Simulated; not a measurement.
CH8GeSi2 (`[CH3][GeH]1[SiH2][SiH2]1`). Charge 0, multiplicity 1. Correlated methods include outer-core shells of Ge, which these sets cover unevenly. Scalar relativity is left out up to krypton.

Cartesian coordinates in Å:
```
C 2.0862 0.0174 -0.4135
Ge 0.2090 -0.4688 -0.6670
Si -1.5317 1.0868 -0.1904
Si -1.2413 -0.7641 1.2003
H 2.6812 -0.8791 -0.2381
H 2.4594 0.5309 -1.2998
H 2.1803 0.6798 0.4466
H -0.0336 -1.4048 -1.8612
H -2.7169 1.1606 -1.0814
H -1.1533 2.4143 0.3590
H -0.6957 -0.5139 2.5593
H -2.2436 -1.8592 1.1862
```

Give the diagnostics of a CCSD(T)/def2-TZVPP run (frozen core, the Gaussian-basis code of the program). (Best estimate.)

Computed: T1 = 0.0124, largest single amplitude 0.029, largest double 0.038, (T) share of the correlation energy 4.0 %, 9 CCSD cycles. The RHF solution is stable towards an unrestricted one. T1 lies under the customary mark of 0.02 for closed shells.
